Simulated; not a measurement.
Reaction (cleavage of the Sn–Si bond): `[F][Sn]([F])([F])[SiH3]` + `N=C=O` → `O=C=[N][Sn]([F])([F])[F]` + SiH₄

Calculated with an electronic-structure code (gas phase, PBE0-D4/def2-TZVP geometries, no zero-point term in ΔE). CCSD(T)/CBS is the MP2 limit (def2-TZVPP, def2-QZVPP) plus CCSD(T) − MP2 in def2-TZVPP, frozen cores. This one scheme is used for every species. Functionals use def2-TZVPP. def2 core potentials past Kr. For Sn outer-core shells are correlated without core-valence functions, which leaves a few kJ/mol of doubt a bond. Each species was taken in one conformer, which may not be the lowest.

CCSD(T)/CBS gives +22.8 kJ/mol.

Q: Another level gave +15.1 kJ/mol. Which?
A. revPBE/def2-TZVPP
B. r2SCAN0-D4/def2-TZVPP
C. LDA (SPW92)/def2-TZVPP
D. CCSD/def2-TZVPP

A: D. CCSD/def2-TZVPP 15.1, r2SCAN0-D4 30.6, revPBE 45.6, LDA (SPW92) 55.0 kJ/mol.

Largest T1 diagnostic among the species: 0.018.

In def2-TZVPP, CCSD(T) changes the Hartree–Fock value by +15.1 kJ/mol (the triples alone add +0.2 kJ/mol) and MP2 changes it by +14.7 kJ/mol. From BLYP to BHLYP (50 % exact exchange), in def2-TZVPP and without D4, ΔE moves by −18.1 kJ/mol.

CCSD(T)/CBS has its own doubt, a few kJ/mol and more with outer-core shells, so smaller differences from it don't rank the levels.

Wall times of runs on species here (4 to 8 atoms): PBE0-D4/def2-TZVPP single point (4 runs), 0.45 to 2.8 s each; CCSD(T)/def2-TZVPP single point (4 runs), 1 s to 5.9 min each. They ran on 2 to 4 threads of Arm Neoverse V2 or Intel Xeon Platinum 8375C (where recorded). Some hosts were shared, so the times are rough. The program was a development build.
